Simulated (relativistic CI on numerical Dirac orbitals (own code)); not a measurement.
# Electric-dipole transitions in Ts LXXX

These numbers are calculated, not measured: Dirac-Coulomb-Breit CI, separate exchange-only KLI orbitals for each configuration, QED by a radiative potential, unscaled Slater integrals (own radial code, finite nucleus).

Configurations in the expansion (outside the closed core [Ar] 3d10): 4s²4p⁶4d², 4s²4p⁶4d4f, 4s²4p⁵4d³, 4s²4p⁵4d²4f, 4s4p⁶4d³, 4s4p⁶4d²4f, 4s²4p⁶4f5s, 4s²4p⁶4d5s, 4s²4p⁶4d5p, 4s²4p⁶4f², 4s²4p⁵4f³, 4s4p⁶4f³, 4s²4p⁶4f5p, 4s²4p⁵4f²5p, 4s4p⁶4f²5p. Double excitations out of closed p, d and f shells are left out; levels of such configurations are missing from the list, as are those of other unlisted configurations, and high levels can miss mixing partners.

| λ vac (Å) | Lower | Upper | A (s⁻¹) | gf | Branching (%) |
| --- | --- | --- | --- | --- | --- |
| 19.684 | 4s²4p⁶4d² ³F2 [1] | 4s²4p⁶4d4f ³G°3 [38] | 1.39e+13 | 5.66e+00 | 100.0 |
| 19.939 | 4s²4p⁶4d² ³F3 [3] | 4s²4p⁶4d4f ³F°3 [80] | 6.84e+12 | 2.86e+00 | 56.7 |
| 19.969 | 4s²4p⁶4d² ³F3 [3] | 4s²4p⁶4d4f ³G°4 [79] | 5.52e+12 | 2.97e+00 | 46.3 |
| 19.996 | 4s²4p⁶4d² ³P0 [2] | 4s²4p⁶4d4f ³D°1 [39] | 1.04e+13 | 1.86e+00 | 88.8 |
| 20.029 | 4s²4p⁶4d² ³P2 [4] | 4s²4p⁶4d4f ³D°2 [81] | 8.11e+12 | 2.44e+00 | 69.1 |
| 20.043 | 4s²4p⁶4d² ³P1 [6] | 4s²4p⁶4d4f ³P°1 [82] | 8.55e+12 | 1.54e+00 | 78.0 |
| 20.138 | 4s²4p⁶4d² ³P1 [6] | 4s²4p⁶4d4f ³D°2 [81] | 3.07e+12 | 9.32e-01 | 26.1 |
| 20.185 | 4s²4p⁶4d² ³P2 [4] | 4s²4p⁶4d4f ³F°3 [80] | 5.08e+12 | 2.17e+00 | 42.1 |
| 20.323 | 4s²4p⁶4d² ¹G4 [5] | 4s²4p⁶4d4f ³G°4 [79] | 6.39e+12 | 3.56e+00 | 53.7 |
| 20.394 | 4s²4p⁶4d² ³F2 [1] | 4s²4p⁶4d4f ³F°2 [37] | 8.96e+12 | 2.79e+00 | 99.9 |
| 20.447 | 4s²4p⁶4d² ¹G4 [5] | 4s²4p⁶4d4f ¹H°5 [78] | 7.60e+12 | 5.24e+00 | 99.9 |
| 20.517 | 4s²4p⁵4d³ ³F°4 [22] | 4s²4p⁵4d²4f ¹H5 [200] | 2.29e+12 | 1.59e+00 | 43.5 |
| 20.606 | 4s²4p⁵4d³ ³P°1 [8] | 4s²4p⁵4d²4f ³F2 [111] | 4.92e+12 | 1.56e+00 | 89.3 |
| 20.629 | 4s²4p⁵4d³ ³F°3 [10] | 4s²4p⁵4d²4f ³F3 [114] | 4.18e+12 | 1.87e+00 | 80.7 |
| 20.644 | 4s²4p⁵4d³ ³H°6 [20] | 4s²4p⁵4d²4f ³I7 [195] | 5.88e+12 | 5.63e+00 | 99.8 |
| 20.647 | 4s²4p⁵4d³ ³F°3 [10] | 4s²4p⁵4d²4f ³G4 [113] | 5.74e+12 | 3.30e+00 | 98.6 |
| 20.652 | 4s²4p⁵4d³ ³P°0 [9] | 4s²4p⁵4d²4f ³D1 [110] | 4.32e+12 | 8.28e-01 | 82.4 |
| 20.661 | 4s²4p⁵4d³ ³D°2 [7] | 4s²4p⁵4d²4f ³D2 [105] | 3.00e+12 | 9.58e-01 | 68.6 |
| 20.670 | 4s²4p⁵4d³ ³D°2 [7] | 4s²4p⁵4d²4f ³F3 [104] | 4.56e+12 | 2.05e+00 | 91.5 |
| 20.748 | 4s²4p⁵4d³ ³G°5 [19] | 4s²4p⁵4d²4f ³I6 [192] | 4.47e+12 | 3.75e+00 | 81.8 |
| 20.780 | 4s²4p⁵4d³ ³G°3 [23] | 4s²4p⁵4d²4f ³H4 [193] | 2.68e+12 | 1.56e+00 | 60.4 |
| 20.797 | 4s²4p⁶4d² ¹D2 [12] | 4s²4p⁵4d³ ¹P°1 [143] | 6.46e+12 | 1.26e+00 | 59.1 |
| 20.848 | 4s²4p⁵4d³ ³G°4 [24] | 4s²4p⁵4d²4f ³H5 [196] | 2.60e+12 | 1.87e+00 | 60.7 |
| 21.079 | 4s²4p⁶4d² ³F4 [11] | 4s²4p⁵4d³ ³D°3 [131] | 7.42e+12 | 3.46e+00 | 79.8 |
| 21.172 | 4s²4p⁶4d² ¹G4 [5] | 4s²4p⁵4d³ ¹F°3 [77] | 7.47e+12 | 3.51e+00 | 94.0 |
| 21.183 | 4s²4p⁶4d² ³F3 [3] | 4s²4p⁵4d³ ³D°2 [75] | 6.70e+12 | 2.25e+00 | 83.9 |
| 21.257 | 4s²4p⁶4d² ³P2 [4] | 4s²4p⁵4d³ ³S°1 [76] | 6.00e+12 | 1.22e+00 | 70.1 |
| 21.394 | 4s²4p⁶4d² ³F2 [1] | 4s²4p⁵4d³ ³D°1 [36] | 6.04e+12 | 1.24e+00 | 88.1 |
| 21.417 | 4s²4p⁶4d² ³F3 [3] | 4s²4p⁵4d³ ³F°4 [74] | 1.50e+12 | 9.30e-01 | 30.7 |
| 21.418 | 4s²4p⁶4d² ³F4 [11] | 4s²4p⁵4d³ ³F°4 [123] | 8.19e+12 | 5.07e+00 | 99.8 |
| 21.824 | 4s²4p⁶4d² ¹G4 [5] | 4s²4p⁵4d³ ³F°4 [74] | 3.38e+12 | 2.17e+00 | 69.1 |
| 21.866 | 4s²4p⁶4d² ³F3 [3] | 4s²4p⁵4d³ ³F°3 [67] | 2.60e+12 | 1.30e+00 | 72.1 |
| 21.902 | 4s²4p⁶4d² ¹D2 [12] | 4s²4p⁵4d³ ³D°3 [119] | 2.60e+12 | 1.31e+00 | 81.6 |
| 21.999 | 4s²4p⁶4d² ³P1 [6] | 4s²4p⁵4d³ ¹D°2 [72] | 2.98e+12 | 1.08e+00 | 76.5 |
| 22.035 | 4s²4p⁶4d² ¹D2 [12] | 4s²4p⁵4d³ ³P°2 [118] | 5.26e+12 | 1.92e+00 | 99.9 |
| 22.217 | 4s²4p⁶4d² ³F2 [1] | 4s²4p⁵4d³ ³F°2 [31] | 1.15e+12 | 4.26e-01 | 97.7 |
| 22.464 | 4s²4p⁶4d² ³F2 [1] | 4s²4p⁵4d³ ³G°3 [29] | 8.85e+11 | 4.69e-01 | 93.4 |
| 22.620 | 4s²4p⁶4d² ³F3 [3] | 4s²4p⁵4d³ ¹G°4 [57] | 7.24e+11 | 5.00e-01 | 96.7 |
| 22.845 | 4s²4p⁶4d² ³F4 [11] | 4s²4p⁵4d³ ³G°5 [115] | 2.54e+12 | 2.18e+00 | 100.0 |
| 26.700 | 4s²4p⁶4d² ³F4 [11] | 4s²4p⁶4d4f ³G°5 [88] | 1.68e+12 | 1.98e+00 | 99.4 |
| 27.353 | 4s²4p⁵4d³ ⁵F°3 [14] | 4s²4p⁵4d²4f ³F4 [120] | 1.04e+12 | 1.05e+00 | 82.0 |
| 27.436 | 4s²4p⁵4d³ ⁵G°4 [16] | 4s²4p⁵4d²4f ³G5 [122] | 9.62e+11 | 1.19e+00 | 84.5 |
| 27.461 | 4s²4p⁶4d² ³F3 [3] | 4s²4p⁶4d4f ³G°4 [40] | 5.99e+11 | 6.10e-01 | 89.5 |
| 27.553 | 4s²4p⁶4d² ¹G4 [5] | 4s²4p⁶4d4f ³H°5 [42] | 5.59e+11 | 7.00e-01 | 100.0 |
| 27.665 | 4s²4p⁵4d³ ³H°6 [20] | 4s²4p⁵4d²4f ³I7 [124] | 8.47e+11 | 1.46e+00 | 100.0 |

Terms are leading LS components. Brackets give the number of a level in order of energy, since labels repeat. The list gives strong lines, with weight on those to low levels, without lines whose two gauges differ by over a factor of 2.5, among the lowest 200 of 1718 levels, so that lines to higher ones, which can be the strongest, are missing. Levels whose partners in the same complex of configurations lie outside the list can be far off, and so can their lines. Rates are taken at the computed energies, electric ones in the length gauge.

At this charge energies of transitions that change n are usually good to better than 1 %, and those within a shell (Δn = 0) to a few per cent.

LS names give the leading component of a level, which can be under half, so a name can repeat, a term be missing and a line seem to break the LS rules.

Timing: the run behind this took 2.1 s of wall time on one thread of AMD EPYC 7R43 (Zen 3). The host was shared, so the time is rough.
